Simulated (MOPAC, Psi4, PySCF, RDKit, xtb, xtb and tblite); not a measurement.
Internal rotation in SMILES c1c[nH]c(-c2ccsc2)c1, singlet. Scanned: dihedral N3–C4–C5–C6; all other coordinates were relaxed at GFN2-xTB. Points at φ and −φ are mirror images.

Geometry of the scan point at -165° (Å):
```
17

C      2.5573    -0.9061    -0.5040
C      2.6993     0.3637    -0.0103
N      1.4621     0.8869     0.1767
C      0.5138    -0.0278    -0.1862
C     -0.9017     0.2322    -0.0905
C     -1.8934    -0.7903    -0.1645
C     -3.1532    -0.3163    -0.0369
S     -3.1877     1.3902     0.1793
C     -1.4726     1.4614     0.0976
C      1.1806    -1.1590    -0.6129
H      3.3500    -1.5814    -0.7586
H      3.5843     0.9239     0.2191
H      1.2657     1.8029     0.5420
H     -1.6575    -1.8294    -0.3011
H     -4.0761    -0.8610    -0.0518
H     -0.9961     2.4183     0.1791
H      0.7303    -2.0613    -0.9758
```

GFN2-xTB (xtb and tblite); MMFF94 // GFN2-xTB (RDKit); B3LYP/def2-SVP // GFN2-xTB (Psi4); B3LYP-D3(BJ)/def2-SVP // GFN2-xTB (Psi4); PBE/def2-SVP // GFN2-xTB (Psi4); PBE-D3(BJ)/def2-SVP // GFN2-xTB (Psi4); UFF // GFN2-xTB (RDKit); PM7, restricted, heats of formation // GFN2-xTB (MOPAC); AM1, restricted, heats of formation // GFN2-xTB (MOPAC); GFN1-xTB // GFN2-xTB (xtb); RKS-B3LYP/6-31G* = restricted B3LYP/6-31G*, spherical d, density fitting // GFN2-xTB (PySCF); RHF/6-31G* = restricted Hartree-Fock/6-31G*, spherical d, density fitting // GFN2-xTB in PySCF; RKS-BP86/6-31G* = restricted BP86/6-31G*, spherical d, density fitting // GFN2-xTB run with PySCF; RKS-LDA (SVWN5)/6-31G* = restricted LDA (SVWN5)/6-31G*, spherical d, density fitting // GFN2-xTB (PySCF).

Least-squares fit of E(φ) = a0 + Σ (a_n cos nφ + b_n sin nφ), n = 1 to 4, to the 24 scan points, in kJ/mol above the lowest point of each profile (levels whose profile four harmonics don't fit are not listed):

```tsv
method	a0	a1	b1	a2	b2	a3	b3	a4	b4	rms of fit
GFN2-xTB	8.03	0.45	0.00	-8.93	0.00	0.11	0.00	1.45	0.00	0.03
MMFF94	42.58	-0.18	0.00	-45.10	0.00	-0.18	0.00	4.09	0.00	0.93
B3LYP/def2-SVP	5.67	0.70	0.00	-6.42	0.00	0.48	0.00	1.94	0.00	0.08
B3LYP-D3(BJ)/def2-SVP	6.20	0.72	0.00	-7.09	0.00	0.46	0.00	2.06	0.00	0.08
PBE/def2-SVP	6.35	0.64	0.00	-7.37	0.00	0.40	0.00	2.01	0.00	0.08
PBE-D3(BJ)/def2-SVP	6.66	0.65	0.00	-7.72	0.00	0.39	0.00	2.08	0.00	0.09
UFF	13.33	-0.77	0.00	-15.12	0.00	0.19	0.00	2.52	0.00	0.19
PM7	2.20	-0.08	0.00	-2.76	0.00	0.32	0.00	0.66	0.00	0.17
AM1	4.43	-0.10	0.00	-4.90	0.00	0.36	0.00	0.43	0.00	0.19
GFN1-xTB	8.26	-0.24	0.00	-9.32	0.00	0.12	0.00	1.16	0.00	0.03
RKS-B3LYP/6-31G*	5.32	0.85	0.00	-5.90	0.00	0.42	0.00	1.98	0.00	0.09
RHF/6-31G*	3.21	1.18	0.00	-2.09	0.00	0.71	0.00	1.85	0.00	0.18
RKS-BP86/6-31G*	5.64	0.81	0.00	-6.38	0.00	0.38	0.00	2.03	0.00	0.09
RKS-LDA (SVWN5)/6-31G*	7.23	0.72	0.00	-8.51	0.00	0.30	0.00	2.26	0.00	0.11
```
